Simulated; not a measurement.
Reactions of CH$_{9}$NSi$_{2}$, SMILES `C[SiH2][SiH2]N`.

Isolated molecules relaxed with PBE0-D4/def2-TZVP; ΔE leaves out vibrations. CCSD(T)/CBS is the MP2 limit (def2-TZVPP, def2-QZVPP) plus CCSD(T) − MP2 in def2-TZVPP, frozen cores. This one scheme is used for every species, atoms too. For atomizations the MP2-based limit and the directly extrapolated one differ by several kJ/mol either way, and by 10 to 25 for some Ge, Se and Sn compounds, so smaller differences from it don't rank the levels. Functionals use def2-TZVPP. B3LYP here is the variant with VWN-RPA as its local correlation; programs differ in this. Open shells (•) are unrestricted, without spin–orbit coupling. Spin–orbit coupling would lower the free atoms: a little for C, Si. For Se outer-core shells are correlated without core-valence functions, so the limit isn't a true one: a few kJ/mol of doubt a bond, and 10 to 20 or more in all where bonds break to atoms. Scalar relativity is left out up to krypton. One conformer a species, not always the lowest.

| reaction | PBE0-D4 (kcal/mol) | MP2/CBS(def2) (kcal/mol) | B3LYP-D4 (kcal/mol) | CCSD(T)/CBS(def2) (kcal/mol) |
| --- | --- | --- | --- | --- |
| `C[SiH2][SiH2]N` → `NC[SiH2][SiH3]` | 30.4 | 33.5 | 31.2 | 31.7 |
| `C[SiH2][SiH2]N` + `O[Si](O)(F)S` → `C[SiH2][SiH2]S` + `N[Si](O)(O)F` | -8.8 | -8.9 | -8.4 | -8.9 |
| `C[SiH2][SiH2]N` → C• + 9 H• + N• + 2 Si• | 1025.2 | 1030.4 | 1033.9 | 1032.7 |
| `C[SiH2][SiH2]N` → `[SiH3]CN[SiH3]` | 23.0 | 21.0 | 20.4 | 21.3 |
| `C[SiH2][SiH2]N` → `NC([SiH3])[SiH3]` | 34.3 | 33.9 | 33.4 | 33.7 |
| `C[SiH2][SiH2]N` → `CN([SiH3])[SiH3]` | 8.2 | 3.9 | 4.5 | 4.9 |
| `C[SiH2][SiH2]N` + H₂Se → `C[SiH2][SiH2][SeH]` + NH₃ | -8.5 | -8.7 | -6.6 | -7.7 |
| `C[SiH2][SiH2]N` + `N[SiH](O)F` → `N[SiH2][SiH](N)O` + `C[SiH2]F` | 7.7 | 7.2 | 6.8 | 7.5 |
| `C[SiH2][SiH2]N` + `NC(O)(O)F` → `CNC(O)(O)F` + `N[SiH2][SiH3]` | 16.8 | 17.7 | 16.1 | 16.7 |
| `C[SiH2][SiH2]N` → `C[SiH2]N` + `[SiH2]` | 58.9 | 57.3 | 53.4 | 53.8 |

Largest T1 diagnostic: 0.014, for `[SiH2]`.

Wall times of runs on species here (3 to 13 atoms): PBE0-D4/def2-TZVPP single point (19 runs), 0.25 to 7.5 s each on 2 to 4 threads; CCSD(T)/def2-QZVPP single point (5 runs), 2.1 to 20 s each on 2 threads, plus one NVIDIA H100 GPU for 2 of the runs; PBE0-D4/def2-TZVP relaxation (19 runs), 1.3 to 46 s each on 2 to 4 threads; PBE0-D4/def2-TZVP vibrational analysis (16 runs), 0.9 s to 2.8 min each on 2 to 4 threads. They ran on various AMD EPYC, Arm Neoverse and Intel Xeon processors (where recorded). Some hosts and some GPUs were shared with other jobs. The program was a development build.
